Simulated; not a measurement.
One geometry of cis-V(OEt)2(malonaldehydate)2 (C₁₀H₁₆O₆V), several levels of theory.

```yaml
crystal:
  periodic: [false, false, false]
  atoms:
    - {symbol: C, position_ang: [-0.713902, -0.594264, 2.850009]}
    - {symbol: C, position_ang: [0.704082, -0.187865, 3.235851]}
    - {symbol: C, position_ang: [2.203918, 0.743537, -0.160440]}
    - {symbol: C, position_ang: [3.605763, 0.528146, 0.396357]}
    - {symbol: C, position_ang: [-3.211067, 0.286868, -0.762222]}
    - {symbol: C, position_ang: [-2.975802, 1.620168, -0.348249]}
    - {symbol: C, position_ang: [-1.760896, 2.050907, 0.197624]}
    - {symbol: C, position_ang: [-0.251474, -2.517331, -2.295273]}
    - {symbol: C, position_ang: [-0.233372, -1.595084, -3.349146]}
    - {symbol: C, position_ang: [-0.207111, -0.206252, -3.106381]}
    - {symbol: O, position_ang: [-0.838886, -1.022407, 1.519171]}
    - {symbol: O, position_ang: [1.393528, -0.374033, 0.106904]}
    - {symbol: O, position_ang: [-2.389423, -0.673365, -0.732569]}
    - {symbol: O, position_ang: [-0.700839, 1.355950, 0.383216]}
    - {symbol: O, position_ang: [-0.267616, -2.219006, -1.049048]}
    - {symbol: O, position_ang: [-0.240659, 0.358099, -1.966173]}
    - {symbol: V, position_ang: [-0.381953, -0.548048, -0.114868]}
    - {symbol: H, position_ang: [-1.418602, 0.258007, 3.013899]}
    - {symbol: H, position_ang: [-1.071258, -1.427976, 3.500078]}
    - {symbol: H, position_ang: [0.740816, 0.056813, 4.317242]}
    - {symbol: H, position_ang: [1.421163, -1.009008, 3.036062]}
    - {symbol: H, position_ang: [1.030754, 0.702484, 2.663779]}
    - {symbol: H, position_ang: [2.240888, 0.916836, -1.263306]}
    - {symbol: H, position_ang: [1.734806, 1.659487, 0.273866]}
    - {symbol: H, position_ang: [4.256123, 1.396530, 0.165160]}
    - {symbol: H, position_ang: [3.577592, 0.397561, 1.497009]}
    - {symbol: H, position_ang: [4.065153, -0.380073, -0.043159]}
    - {symbol: H, position_ang: [-4.229956, 0.053819, -1.160156]}
    - {symbol: H, position_ang: [-3.793215, 2.349107, -0.436726]}
    - {symbol: H, position_ang: [-1.687998, 3.113610, 0.525951]}
    - {symbol: H, position_ang: [-0.237908, -3.606203, -2.522444]}
    - {symbol: H, position_ang: [-0.213412, -1.962744, -4.383721]}
    - {symbol: H, position_ang: [-0.149236, 0.475741, -3.988309]}
basis:
  gaussian: {orbitals: def2-SVP, initial_orbitals: start.molden}
magnetization: {spin_polarized: true, initial_magnetization: 1}
hamiltonian: {xc: pbe, dispersion: d4}
scf: {omitted_lower_state_checks: [starts]}
output: {orbitals: {seedname: orbitals}}
```

The file start.molden holds the orbitals of an earlier run on this structure, at another level or in another basis.

```sh
$ dft run in.yaml --threads 2 --pin off --events-out ev --progress --plain --max-ram 31744MiB --backend cuda --devices 0, --max-vram 18GiB
```

Output, abridged:

```
Functional definition: PBE
3748 factors; their error is unknown
mean field evaluation 1: about -48551.8755 eV, gradient 1.3e1 eV
mean field evaluation 2: about -48552.9056 eV, gradient 8.6e-1 eV
mean field evaluation 4: about -48552.7727 eV, gradient 5.5e-1 eV
mean field evaluation 8: about -48552.7745 eV, gradient 1.3e-4 eV
mean field -48552.77447372 eV, -1784.2815516568 hartree, gradient 2.6e-5 eV, S^2 0.760610; 0 other end points of the search recorded, 0 dependent functions left out
reference -48552.77455157 eV, -1784.2815545174 hartree; 74, 73 occupied and 261, 262 virtual orbitals, 3748 factors
Total energy: -48553.86428483 eV, -1784.3216014761 hartree
Checks for a lower state left out: starts
```

Run time 3.7 s (2 threads of AMD EPYC 7R13 on a shared host and a share (18 GiB) of an NVIDIA H100 80GB HBM3), peak host memory 1.1 GiB.

As the first input, with `correlation: {method: mp2}` and without the key `hamiltonian` (abridged; 3.7 s):

```
Functional definition: HF
mean field -48418.78953617 eV, -1779.3576960200 hartree, gradient 2.4e-6 eV, S^2 0.774757
21 core orbitals not correlated: weight in the atoms' cores, before any rotation towards them, 1.000 or more for the frozen orbitals, at most 0.000 for the correlated occupied ones
second order -76.44581856 eV of doubles, -0.00000000 eV of singles
Total energy: -48495.23535473 eV, -1782.1670280353 hartree
Checks for a lower state left out: starts
```

First input, but with `gaussian: {orbitals: def2-TZVP, fitting: {mean_field: def2-universal-jkfit}, initial_orbitals: start.molden}`, `hamiltonian: {xc: pbe0, dispersion: d4}` (abridged; 6 s):

```
Functional definition: PBE0
mean field -48581.71095149 eV, -1785.3449476008 hartree, gradient 1.9e-5 eV, S^2 0.763954
Total energy: -48582.66083338 eV, -1785.3798551165 hartree
Checks for a lower state left out: starts
```

The first input with `hamiltonian: {xc: pbe}`, `correlation: {method: rpa}` and without the key `output` (abridged; 5.5 s):

```
Functional definition: PBE
mean field -48552.77442560 eV, -1784.2815498884 hartree, gradient 2.6e-6 eV, S^2 0.760610
21 core orbitals not correlated: weight in the atoms' cores, before any rotation towards them, 1.000 or more for the frozen orbitals, at most 0.000 for the correlated occupied ones
Total energy: -48532.33071503 eV, -1783.5302573822 hartree
Checks for a lower state left out: starts
```

As the first input, with `gaussian: {orbitals: def2-TZVP, fitting: {mean_field: def2-universal-jkfit}, initial_orbitals: start.molden}`, `output: {forces: true, orbitals: {seedname: orbitals}}` (abridged; 6.5 s):

```
Functional definition: PBE
mean field -48581.75709610 eV, -1785.3466433840 hartree, gradient 2.0e-5 eV, S^2 0.759894
Total energy: -48582.84690987 eV, -1785.3866933012 hartree
Atom 0 force    -0.235415     0.061861     0.414771 eV/Å
Atom 1 force     0.239791     0.053141     0.015468 eV/Å
Atom 2 force     0.035705     0.422521    -0.196635 eV/Å
Atom 3 force     0.212698    -0.081699     0.108808 eV/Å
Atom 4 force    -0.196576     0.191682    -0.023765 eV/Å
Atom 5 force     0.038771    -0.012059     0.021269 eV/Å
Atom 6 force    -0.197853     0.149476    -0.024618 eV/Å
Atom 7 force     0.015619    -0.085696    -0.281576 eV/Å
Atom 8 force     0.012399    -0.001692     0.066802 eV/Å
Atom 9 force     0.016674    -0.087844    -0.248569 eV/Å
Atom 10 force    -0.082468    -0.153183     0.243418 eV/Å
Atom 11 force     0.272778    -0.103512     0.071462 eV/Å
Atom 12 force    -0.139162     0.041521     0.008954 eV/Å
Atom 13 force    -0.111247     0.146204    -0.000984 eV/Å
Atom 14 force     0.010515    -0.111059    -0.082149 eV/Å
Atom 15 force     0.004679    -0.008337    -0.153796 eV/Å
Atom 16 force    -0.211818     0.134688    -0.357014 eV/Å
Atom 17 force     0.206943    -0.227479    -0.079924 eV/Å
Atom 18 force     0.114870     0.219297    -0.198052 eV/Å
Atom 19 force    -0.028007    -0.066460    -0.270133 eV/Å
Atom 20 force    -0.209238     0.225259     0.056620 eV/Å
Atom 21 force    -0.091655    -0.248133     0.161592 eV/Å
Atom 22 force     0.003584    -0.071081     0.279534 eV/Å
Atom 23 force     0.136464    -0.238415    -0.084450 eV/Å
Atom 24 force    -0.182013    -0.211288     0.050455 eV/Å
Atom 25 force     0.004634     0.041367    -0.289729 eV/Å
Atom 26 force    -0.118250     0.245723     0.106254 eV/Å
Atom 27 force     0.289417     0.059812     0.116105 eV/Å
Atom 28 force     0.238123    -0.216332     0.023398 eV/Å
Atom 29 force    -0.021239    -0.306072    -0.088849 eV/Å
Atom 30 force    -0.004777     0.324263     0.069599 eV/Å
Atom 31 force    -0.007298     0.108421     0.308450 eV/Å
Atom 32 force    -0.016648    -0.194896     0.257285 eV/Å
Dipole moment:    -0.132373     0.286821    -0.176587 e Å
Checks for a lower state left out: starts
```

Geometry: PBE-D4/def2-SVP.

Correlated methods freeze 21 core orbitals; core or outer-core shells of V are correlated, in sets that lack core-valence functions. Single mean-field runs in def2-TZVP are fitted with def2-universal-jkfit. Another isomer (doublet) lies 2.22 eV lower at PBE0-D4/def2-TZVP; other spin states weren't run for this one.
